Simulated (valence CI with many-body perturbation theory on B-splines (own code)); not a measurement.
# Cn⁹⁷⁺: electric-dipole lines

Calculated by valence CI with perturbative core correlation (CI+MBPT): five valence electrons over a frozen Dirac-Fock core [Ne], radial functions for each j: 9 s, 9 p, 8 d, 6 f, 3 g, 1 h, with the one-electron correlation potential Σ1, the two-electron term Σ2, the three-electron term Σ3, Breit, model QED; selected CI, second order for the rest (own B-spline code, finite nucleus).

No measured spectrum was set against this ion. As an estimate, large intervals hold to a few tenths of a per cent, small ones and those within an open d or f shell to about a per cent. Among the levels kept, up to 620 cm⁻¹ of a level comes from second order outside the variational space, and about a tenth of that is noise between levels of different J, which matters for small intervals. The start configuration was taken from a lighter ion of the sequence.

Lines 201 to 224 of 224 in falling wavelength, among levels below 4493.3 eV, chosen from the strongest by gf and those to the six lowest levels. Wavelengths and rates use the calculated energies. Electric multipoles are in the length gauge, E1 and E2 with the static RPA response of the core. Weak lines are less certain than strong ones. Lines between different terms over intervals too small for the method are left out, as are lines whose strength nearly cancels. The highest levels of a list are the least certain.

Levels are named by their leading jj configuration (3d3/2^4 stands for four electrons in 3d with j = 3/2), which in mixed levels can hold well under half, so a name can repeat and another be missing. Letters in brackets count levels of one name in rising energy.

| λ vac (nm) | Upper | Lower | A (s⁻¹) | S (a.u.) |
| --- | --- | --- | --- | --- |
| 0.3597 | (3s^2 3p1/2 3d3/2 3d5/2) J=7/2 [b] | (3s^2 3p1/2^2 3d5/2) J=5/2 | 2.88e+14 | 5.28e-02 |
| 0.3593 | (3s^2 3p1/2 3p3/2 3d3/2) J=1/2 [b] | (3s^2 3p1/2^2 3p3/2) J=3/2 | 2.81e+14 | 1.28e-02 |
| 0.3588 | (3s^2 3p1/2 3d3/2^2) J=1/2 | (3s^2 3p1/2^2 3d3/2) J=3/2 | 2.67e+14 | 1.22e-02 |
| 0.3584 | (3s^2 3p1/2 3p3/2 3d3/2) J=3/2 [c] | (3s^2 3p1/2^2 3p3/2) J=3/2 | 4.21e+14 | 3.83e-02 |
| 0.3583 | (3s^2 3p1/2 3d3/2 3d5/2) J=3/2 [b] | (3s^2 3p1/2^2 3d5/2) J=5/2 | 3.25e+14 | 2.96e-02 |
| 0.3575 | (3s^2 3p1/2 3d3/2^2) J=3/2 | (3s^2 3p1/2^2 3d3/2) J=3/2 | 4.15e+14 | 3.74e-02 |
| 0.3208 | (3s 3p1/2^2 3p3/2 3d5/2) J=5/2 | (3s^2 3p1/2^2 3d3/2) J=3/2 | 4.04e+07 | 3.95e-09 |
| 0.3191 | (3s 3p1/2^2 3p3/2 3d5/2) J=3/2 [a] | (3s^2 3p1/2^2 3d3/2) J=3/2 | 5.79e+11 | 3.71e-05 |
| 0.3169 | (3s^2 3p1/2 3d3/2 3d5/2) J=5/2 [a] | (3s^2 3p1/2^2 3d3/2) J=3/2 | 1.42e+08 | 1.34e-08 |
| 0.3167 | (3s^2 3p1/2 3p3/2 3d5/2) J=3/2 [a] | (3s^2 3p1/2^2 3p3/2) J=3/2 | 3.21e+11 | 2.01e-05 |
| 0.3162 | (3s^2 3p1/2 3p3/2 3d5/2) J=5/2 [a] | (3s^2 3p1/2^2 3p3/2) J=3/2 | 6.37e+10 | 5.97e-06 |
| 0.3161 | (3s 3p1/2^2 3p3/2 3d5/2) J=1/2 | (3s^2 3p1/2^2 3d3/2) J=3/2 | 1.07e+11 | 3.34e-06 |
| 0.3159 | (3s 3p1/2^2 3p3/2 3d5/2) J=3/2 [b] | (3s^2 3p1/2^2 3d3/2) J=3/2 | 5.03e+10 | 3.13e-06 |
| 0.3156 | (3s^2 3p1/2 3d3/2 3d5/2) J=5/2 [b] | (3s^2 3p1/2^2 3d3/2) J=3/2 | 2.80e+09 | 2.61e-07 |
| 0.3154 | (3s^2 3p1/2 3d3/2 3d5/2) J=3/2 [a] | (3s^2 3p1/2^2 3d3/2) J=3/2 | 1.62e+11 | 1.01e-05 |
| 0.3148 | (3s^2 3p1/2 3d3/2 3d5/2) J=1/2 | (3s^2 3p1/2^2 3d3/2) J=3/2 | 1.57e+10 | 4.84e-07 |
| 0.3143 | (3s^2 3p1/2 3p3/2 3d5/2) J=5/2 [b] | (3s^2 3p1/2^2 3p3/2) J=3/2 | 2.51e+10 | 2.31e-06 |
| 0.3124 | (3s^2 3p1/2 3p3/2 3d5/2) J=3/2 [b] | (3s^2 3p1/2^2 3p3/2) J=3/2 | 2.21e+11 | 1.33e-05 |
| 0.3122 | (3s^2 3p1/2 3p3/2 3d5/2) J=1/2 | (3s^2 3p1/2^2 3p3/2) J=3/2 | 5.61e+11 | 1.69e-05 |
| 0.3089 | (3s^2 3p1/2 3d3/2 3d5/2) J=5/2 [c] | (3s^2 3p1/2^2 3d3/2) J=3/2 | 1.63e+10 | 1.42e-06 |
| 0.3078 | (3s^2 3p1/2 3d3/2 3d5/2) J=3/2 [b] | (3s^2 3p1/2^2 3d3/2) J=3/2 | 7.26e+10 | 4.18e-06 |
| 0.3026 | (3s 3p1/2^2 3d3/2^2) J=3/2 | (3s^2 3p1/2^2 3p3/2) J=3/2 | 5.08e+06 | 2.78e-10 |
| 0.3013 | (3s 3p1/2^2 3d3/2^2) J=5/2 | (3s^2 3p1/2^2 3p3/2) J=3/2 | 1.52e+11 | 1.23e-05 |
| 0.2985 | (3s 3p1/2^2 3d3/2^2) J=1/2 | (3s^2 3p1/2^2 3p3/2) J=3/2 | 9.10e+08 | 2.39e-08 |

Timing: the calculation behind this took 5.3 min (wall time) on one thread of Arm Neoverse N1. The host was shared with other jobs.
